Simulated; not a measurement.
The same ligand exchange along the group B, Al, Ga, In.

Calculated with an electronic-structure code (gas phase, PBE0-D4/def2-TZVP geometries, no zero-point term in ΔE). CCSD(T)/CBS adds triple-zeta CCSD(T) − MP2 to the extrapolated MP2 energy (def2 sets, frozen cores). This one scheme is used for every species. DFT in def2-TZVPP. def2 core potentials past Kr. For Ga, In outer-core shells are correlated without core-valence functions, which leaves a few kJ/mol of doubt a bond. Scalar relativity is left out up to krypton. One conformer a species, not always the lowest.

| reaction | CCSD(T)/CBS(def2) (eV) |
| --- | --- |
| `CSB(Cl)Cl` + `N=C=O` → `O=C=NB(Cl)Cl` + CH₃SH | -0.14 |
| `C[S][Al]([Cl])[Cl]` + `N=C=O` → `O=C=[N][Al]([Cl])[Cl]` + CH₃SH | -0.30 |
| `C[S][Ga]([Cl])[Cl]` + `N=C=O` → `O=C=[N][Ga]([Cl])[Cl]` + CH₃SH | 0.20 |
| `C[S][In]([Cl])[Cl]` + `N=C=O` → `O=C=[N][In]([Cl])[Cl]` + CH₃SH | ? |

Problem. Fill in the missing values. (Best estimate.)

Solution. The calculation gave: `C[S][In]([Cl])[Cl]` + `N=C=O` → `O=C=[N][In]([Cl])[Cl]` + CH₃SH: +0.36 eV.

Largest T1 diagnostic: 0.018, for `N=C=O`.

Wall times of runs on species here (4 to 8 atoms): PBE0-D4/def2-TZVPP single point (10 runs), 0.35 to 17 s each; CCSD(T)/def2-TZVPP single point (10 runs), 1.4 s to 3.8 min each. They ran on 2 to 4 threads of various AMD EPYC, Arm Neoverse and Intel Xeon processors (where recorded). Some hosts were shared with other jobs. The program was a development build.
